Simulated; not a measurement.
C$_{9}$H$_{12}$, triplet, geometry from GFN2-xTB (a higher spin typed on purpose: for a closed-shell molecule this is an excited state). Base run: CAM-B3LYP/STO-3G.

The input:
Input:
```yaml
crystal:
  periodic: [false, false, false]
  atoms:
    - {symbol: C, position_ang: [-2.43845556, -1.58295786, -0.17446421]}
    - {symbol: C, position_ang: [-1.24197668, -0.71101951, -0.08901651]}
    - {symbol: C, position_ang: [-1.27777473, 0.65544927, -0.09386595]}
    - {symbol: C, position_ang: [-0.12222693, 1.42802585, -0.01122690]}
    - {symbol: C, position_ang: [-0.11461082, 2.90766737, -0.01311012]}
    - {symbol: C, position_ang: [1.20413069, 0.72398135, 0.08624695]}
    - {symbol: C, position_ang: [1.27017564, -0.64099511, 0.09329033]}
    - {symbol: C, position_ang: [2.58762237, -1.35578488, 0.19013481]}
    - {symbol: C, position_ang: [0.09727611, -1.39423723, 0.00935944]}
    - {symbol: H, position_ang: [-2.50076667, -2.23451925, 0.70182125]}
    - {symbol: H, position_ang: [-3.35118623, -0.99580443, -0.24170971]}
    - {symbol: H, position_ang: [-2.37367139, -2.23740107, -1.04841971]}
    - {symbol: H, position_ang: [-2.23303238, 1.16020278, -0.16406391]}
    - {symbol: H, position_ang: [0.35266926, 3.29325032, 0.89901907]}
    - {symbol: H, position_ang: [-1.12266172, 3.30882257, -0.08697113]}
    - {symbol: H, position_ang: [0.47963376, 3.29037146, -0.84942077]}
    - {symbol: H, position_ang: [2.08845806, 1.33660313, 0.14945446]}
    - {symbol: H, position_ang: [3.41073927, -0.64846596, 0.24874154]}
    - {symbol: H, position_ang: [2.60849988, -1.99026061, 1.07521912]}
    - {symbol: H, position_ang: [2.73599768, -1.99315155, -0.68056494]}
    - {symbol: H, position_ang: [0.12035998, -2.47042296, 0.01280766]}
basis:
  gaussian:
    orbitals: STO-3G
hamiltonian:
  xc: cam_b3lyp
magnetization: {spin_polarized: true, initial_magnetization: 2}
```

Each row names what was changed in the base input (with any setting that the change needs).

```tsv
change	basis functions	E (Eh)	core-seconds (rough)
base	57	-345.58559	5
basis = pcseg-0	105	-348.98529	10
basis = def2-SV(P)	150	-349.57034	20
basis = pcseg-1	186	-349.78857	20
basis = cc-pVDZ	186	[?]	30
basis = def2-SVP	186	-349.59876	20
basis = pc-1	186	-349.79441	20
basis = 6-31G**	195	-349.86634	20
basis = 6-31+G*	195	[?]	30
```

What belongs in the gaps?


- basis = cc-pVDZ, E (Eh): -349.86237
- basis = 6-31+G*, E (Eh): -349.86214

Totals compare only among sets that treat the same electrons; sets with core potentials leave the core out.
